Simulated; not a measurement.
Reaction (isomerisation): `SC[O][SnH3]` → `C[O][SnH2][SH]`

Computed with an electronic-structure code on PBE0-D4/def2-TZVP structures; ΔE is electronic, products minus reactants. CBS: MP2 limit from def2 TZ/QZ plus the TZ coupled-cluster correction, frozen cores. Functionals use def2-TZVPP. def2 core potentials past Kr. For Sn outer-core shells are correlated without core-valence functions, which leaves a few kJ/mol of doubt a bond. One conformer a species, not always the lowest.

`SC[O][SnH3]`:

```xyz
10

S    -0.606   -1.695    0.839
C    -0.763   -0.828   -0.761
O     0.205    0.122   -1.002
Sn    0.684    1.414    0.435
H     0.560   -2.301    0.563
H    -0.735   -1.573   -1.559
H    -1.779   -0.410   -0.716
H     1.878    0.739    1.442
H     1.303    2.695   -0.501
H    -0.748    1.835    1.260
```

`C[O][SnH2][SH]`:

Z-matrix (Å, degrees):
```
C
O 1 1.404
H 1 1.094 2 108.3
H 1 1.099 2 112.4 3 -118.8
H 1 1.100 2 112.9 3 118.9
Sn 2 1.966 1 119.3 3 -168.5
S 6 2.383 2 105.6 1 159.6
H 6 1.710 2 105.6 1 39.7
H 6 1.704 2 109.8 1 -84.8
H 7 1.344 6 93.2 2 -67.0
```

| level | ΔE (kcal/mol) |
| --- | --- |
| PBE0-D4 | -20.2 |
| PBE0 | -20.7 |
| MP2/def2-QZVPP | -22.3 |
| SCS-MP2/def2-QZVPP | -22.3 |

(1) What does CCSD(T)/CBS give? (An estimate is asked.)

Largest T1 diagnostic among the species: 0.014.

## Answers

(1) The calculation gave: -21.9 kcal/mol. The listed levels differ from it by 1.7, 1.2, -0.4, -0.4 kcal/mol.

In def2-TZVPP, CCSD(T) changes the Hartree–Fock value by +3.1 kcal/mol (the triples alone add +0.6 kcal/mol) and MP2 changes it by +2.3 kcal/mol. From PBE to PBE0 (25 % exact exchange), in def2-TZVPP and without D4, ΔE moves by −0.7 kcal/mol. The D4 term adds +1.1 kcal/mol with B3LYP and +0.5 kcal/mol with PBE0; it sums over pairs of atoms, weighted by their polarisabilities, and B3LYP, whose exchange is more repulsive, gets the larger term.

B3LYP here is the variant with VWN-RPA as its local correlation; programs differ in this.

CCSD(T)/CBS has its own doubt, a few kJ/mol and more with outer-core shells, so smaller differences from it don't rank the levels.

Wall-clock times of runs on species here (10 atoms): PBE0-D4/def2-TZVPP single point (2 runs), 2.9 to 4.6 s each on 2 to 4 threads; MP2/def2-QZVPP single point (2 runs), 4.1 to 19 s each on 2 to 4 threads, plus one NVIDIA H100 GPU for one of the runs; PBE0-D4/def2-TZVP relaxation (2 runs), 28 to 57 s each on 2 to 4 threads, plus one NVIDIA H100 GPU for one of the runs; CCSD(T)/def2-TZVPP single point (2 runs), 3 s to 2.9 min each on 2 to 4 threads, plus one NVIDIA H100 GPU for one of the runs. They ran on AMD EPYC 7R13 or Arm Neoverse V1. The hosts and some GPUs were shared, and the program was a development build.
